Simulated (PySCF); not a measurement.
```xyz
8

O      1.7033    -1.0360    -0.2334
C      1.7630     0.2782    -0.1846
C      0.4862     0.2078     0.0102
Si    -1.2881    -0.0635     0.2638
H      2.6143     0.9401    -0.2871
H     -1.8691     1.2948     0.4114
H     -1.5259    -0.8641     1.4901
H     -1.8838    -0.7573    -0.9047
```

Charge 0, multiplicity 1.

Q: Give the Mulliken and meta-Löwdin atomic charges from PBE0-D3(BJ)/def2-TZVP (PySCF).

A: 
| atom | Mulliken (e) | meta-Löwdin (e) |
|---|---|---|
| O1 | -0.33 | -0.39 |
| C2 | 0.14 | 0.17 |
| C3 | -0.15 | -0.19 |
| Si4 | 0.20 | 0.51 |
| H5 | 0.15 | 0.15 |
| H6 | -0.01 | -0.07 |
| H7 | -0.01 | -0.08 |
| H8 | -0.01 | -0.08 |
